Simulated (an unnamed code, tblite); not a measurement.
Spin states of [Mn(bpy)2]2+ (C20H16MnN4²⁺), formally d⁵, each relaxed with r2SCAN-D4/def2-SVP in the unnamed code. Electronic energies in the gas phase.

The xTB rows come from tblite. Correlated methods freeze 29 core orbitals; core or outer-core shells of Mn are correlated, in sets that lack core-valence functions. Single mean-field runs in def2-TZVP are fitted with def2-universal-jkfit.

Quartet geometry (C2 within 0.1 Å):

```
atom    x (Å)    y (Å)    z (Å)
 Mn1   0.0340  -0.0085  -0.0101
  N2  -1.5914   0.2993  -1.0801
  C3  -2.6554   1.0358  -0.6796
  C4  -3.6791   1.3913  -1.5499
  C5  -3.6112   0.9724  -2.8837
  C6  -2.5032   0.2394  -3.3084
  C7  -1.4924  -0.0745  -2.3957
  C8  -0.2501  -0.7681  -2.7252
  C9   0.0058  -1.4273  -3.9312
 C10   1.2198  -2.0897  -4.1091
 C11   2.1532  -2.0936  -3.0657
 C12   1.8499  -1.4171  -1.8905
 N13   0.6850  -0.7482  -1.7224
 H14  -2.6753   1.3433   0.3697
 H15  -4.5193   1.9854  -1.1816
 H16  -4.4059   1.2304  -3.5894
 H17  -2.4123  -0.0651  -4.3529
 H18  -0.7488  -1.4395  -4.7200
 H19   1.4305  -2.6126  -5.0461
 H20   3.1078  -2.6174  -3.1572
 H21   2.5502  -1.4078  -1.0501
 N22  -0.7045  -0.0568   1.8158
 C23  -1.9224  -0.5489   2.1461
 C24  -2.3062  -0.7485   3.4669
 C25  -1.4077  -0.4248   4.4901
 C26  -0.1414   0.0538   4.1547
 C27   0.2007   0.2154   2.8093
 C28   1.5123   0.6333   2.3211
 C29   2.5347   1.1602   3.1160
 C30   3.7311   1.5609   2.5224
 C31   3.8770   1.4397   1.1351
 C32   2.8308   0.9045   0.3932
 N33   1.6774   0.4879   0.9673
 H34  -2.5976  -0.7903   1.3205
 H35  -3.3001  -1.1466   3.6860
 H36  -1.6859  -0.5609   5.5388
 H37   0.5876   0.2772   4.9360
 H38   2.3884   1.2759   4.1917
 H39   4.5371   1.9783   3.1326
 H40   4.7913   1.7583   0.6288
 H41   2.9056   0.8035  -0.6933
```

Sextet geometry (D2d within 0.1 Å):

| atom | x (Å) | y (Å) | z (Å) |
| --- | --- | --- | --- |
| Mn1 | 0.001 | -0.001 | 0.001 |
| N2 | -0.355 | -0.393 | -2.036 |
| C3 | -1.536 | -0.744 | -2.577 |
| C4 | -1.690 | -0.989 | -3.939 |
| C5 | -0.572 | -0.864 | -4.766 |
| C6 | 0.655 | -0.500 | -4.207 |
| C7 | 0.743 | -0.267 | -2.830 |
| C8 | 2.001 | 0.124 | -2.149 |
| C9 | 3.216 | 0.300 | -2.820 |
| C10 | 4.353 | 0.670 | -2.098 |
| C11 | 4.257 | 0.858 | -0.718 |
| C12 | 3.018 | 0.668 | -0.110 |
| N13 | 1.921 | 0.311 | -0.803 |
| H14 | -2.386 | -0.831 | -1.892 |
| H15 | -2.668 | -1.272 | -4.337 |
| H16 | -0.651 | -1.048 | -5.841 |
| H17 | 1.532 | -0.400 | -4.848 |
| H18 | 3.286 | 0.151 | -3.898 |
| H19 | 5.307 | 0.809 | -2.614 |
| H20 | 5.122 | 1.148 | -0.118 |
| H21 | 2.897 | 0.805 | 0.970 |
| N22 | -0.494 | -1.255 | 1.617 |
| C23 | -0.164 | -2.555 | 1.737 |
| C24 | -0.531 | -3.320 | 2.841 |
| C25 | -1.269 | -2.706 | 3.856 |
| C26 | -1.613 | -1.358 | 3.734 |
| C27 | -1.213 | -0.646 | 2.598 |
| C28 | -1.531 | 0.787 | 2.381 |
| C29 | -2.261 | 1.559 | 3.292 |
| C30 | -2.514 | 2.902 | 3.007 |
| C31 | -2.034 | 3.452 | 1.816 |
| C32 | -1.315 | 2.630 | 0.952 |
| N33 | -1.069 | 1.335 | 1.224 |
| H34 | 0.415 | -2.995 | 0.918 |
| H35 | -0.243 | -4.371 | 2.899 |
| H36 | -1.578 | -3.272 | 4.740 |
| H37 | -2.189 | -0.874 | 4.523 |
| H38 | -2.634 | 1.124 | 4.220 |
| H39 | -3.084 | 3.513 | 3.712 |
| H40 | -2.211 | 4.498 | 1.556 |
| H41 | -0.920 | 3.019 | 0.008 |

Run but left out: HF/STO-3G, HF/def2-SVP, MP2/def2-SVP (quartet: ⟨S²⟩ 5.70 to 7.05, where a pure state has 3.75).

The doublet was relaxed too but is left out (at the level of its geometry, ⟨S²⟩ 1.76, where a pure state has 0.75); at PBE0-D4/def2-TZVP it lies 2.01 eV above the lowest shown.

Second-order perturbation terms are unreliable where d shells bring near-degenerate states, and here PBE-QIDH/def2-TZVP lies more than 0.4 eV from the median of the functionals without such a term.

Task: Estimate which spin state lies lowest at each of these levels, and by how much: GFN1-xTB; GFN2-xTB; PBE-D4/def2-TZVP; r2SCAN-D4/def2-TZVP; PBE0-D4/def2-TZVP; BHLYP-D4/def2-TZVP; B2PLYP/def2-TZVP; PBE-QIDH/def2-TZVP.

Result: 
```csv
level,sextet − quartet (kJ/mol),lowest of these,remarks
GFN1-xTB,158.1,quartet,–
GFN2-xTB,104.3,quartet,–
PBE-D4/def2-TZVP,-39.9,sextet,–
r2SCAN-D4/def2-TZVP,-87.4,sextet,spin-contaminated (⟨S²⟩ 3.91) (quartet)
PBE0-D4/def2-TZVP,-119.4,sextet,–
BHLYP-D4/def2-TZVP,-160.9,sextet,–
B2PLYP/def2-TZVP,-130.3,sextet,–
PBE-QIDH/def2-TZVP,-166.5,sextet,–
```

Change of the sextet − quartet gap on mixing in exact exchange, in kJ/mol: PBE to PBE0 (25 % exact exchange) -79.5. The xTB methods have no term that favours high spin, so they put low spin too low.

| state | donor atoms | mean metal–ligand distance (Å) | range (Å) | Mulliken spin on the metal (PBE0) |
| --- | --- | --- | --- | --- |
| quartet | 4 | 1.973 | 1.97–1.98 | 3.14 |
| sextet | 4 | 2.104 | 2.10–2.10 | 4.95 |

⟨S²⟩ at PBE0-D4/def2-TZVP: quartet 3.77 (pure 3.75), sextet 8.76 (pure 8.75).

Timing (inputs of 41 atoms), wall time on AMD EPYC 7R13 plus one NVIDIA H100 GPU, for example: PBE-D4/def2-TZVP single point in the unnamed code (2 runs), 11 to 13 s each on one NVIDIA H100 GPU, with 2 threads; r2SCAN-D4/def2-TZVP single point in the unnamed code (2 runs), 12 to 16 s each on one NVIDIA H100 GPU, with 2 threads; BHLYP-D4/def2-TZVP single point in the unnamed code (2 runs), 12 to 18 s each on one NVIDIA H100 GPU, with 2 threads; PBE0-D4/def2-TZVP single point in the unnamed code (2 runs), 14 to 18 s each on one NVIDIA H100 GPU, with 2 threads; r2SCAN-D4/def2-SVP relaxation in the unnamed code (2 runs), 22 s to 2.3 min each on one NVIDIA H100 GPU, with 2 threads. Each time covers all that its run computed. The hosts and some GPUs were shared, and the unnamed code was a development build.
